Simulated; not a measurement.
HBCl (SMILES [BH]Cl), doublet, at a GFN2-xTB geometry; CCSD/def2-SVP.

This input is right and runs as meant.

Here is a job for the program.
Input:
```yaml
crystal:
  periodic: [false, false, false]
  atoms:
    - {symbol: B, position_ang: [-1.11910595, 0.43366543, 0.05067460]}
    - {symbol: Cl, position_ang: [0.44881581, -0.11025720, -0.01488399]}
    - {symbol: H, position_ang: [-2.03433907, -0.29395469, -0.00034516]}
basis:
  gaussian:
    orbitals: def2-SVP
magnetization: {spin_polarized: true, initial_magnetization: 1}
correlation: {method: ccsd}
```

It converges to -484.78309 Eh.

Edit:
```diff
     orbitals: def2-SVP
-magnetization: {spin_polarized: true, initial_magnetization: 1}
 correlation: {method: ccsd}
```

Question: What does the program do after this edit?

Answer: The magnetization block was left out for an open shell. The run ends without an error, still as a doublet but on a restricted open-shell reference (<S^2> exactly 0.75) in place of the unrestricted one, and gives nearly the same energy, 25.1 µEh from the correct input's -484.78309 Eh.

Edit:
```diff
-    - {symbol: Cl, position_ang: [0.44881581, -0.11025720, -0.01488399]}
+    - {symbol: Cl, position_ang: [-0.64872942, 0.27048864, 0.03100702]}
```

Question: Predict the outcome of the edited job.

Answer: Two atoms were placed far too close. The run ends without an error, but with the wrong result: -473.86812 Eh against -484.78309 Eh for the correct input (10.91 Eh). The reference's <S^2> gives no warning: 0.760 in place of 0.754, both ordinary for a doublet.

Edit:
```diff
   gaussian:
-    orbitals: def2-SVP
+  orbitals: def2-SVP
 magnetization: {spin_polarized: true, initial_magnetization: 1}
```

Question: Predict the outcome of the edited job.

Answer: The block under gaussian lost its indent. The program stops before any SCF cycle: `Error: YAML parse error: error: line 8 column 11: 'gaussian:' is empty; name the basis at 'orbitals', or remove the key`.

Edit:
```diff
 correlation: {method: ccsd}
+total_charge: 0.5
```

Question: What does the program do after this edit?

Answer: The charge isn't a whole number. The program stops before any SCF cycle: `Error: invalid value for 'total_charge': a molecule in open space takes a whole number`.
